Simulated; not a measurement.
Results at the PBE0-D4/def2-TZVP geometry: LUMO energy (PBE/def2-TZVPP) -2.55 eV; HOMO energy (PBE/def2-TZVPP) -5.30 eV; LUMO energy (B3LYP/def2-TZVPP) -1.72 eV.

Each molecule was computed in one conformer, which needn't be the lowest.

(1) Which molecule gave them?
A. `OCO[SiH3]`
B. `NB(O)C=O`
C. `CS[SiH](F)[SiH3]`
D. `BC(=C)C[SiH3]`

## Answers

(1) B. The others give `CS[SiH](F)[SiH3]`: -1.25, -6.14, -0.55; `BC(=C)C[SiH3]`: -3.03, -6.63, -2.25; `OCO[SiH3]`: -0.62, -6.63, 0.00.

B3LYP here is the variant with VWN-RPA as its local correlation; programs differ in this.

Wall times of runs on species here: PBE0-D4/def2-TZVP vibrational analysis (3 runs), 2.1 to 3.2 min each. They ran on 2 to 4 threads of Arm Neoverse V1 or Intel Xeon 6975P-C (where recorded). Some shared hosts; development build.
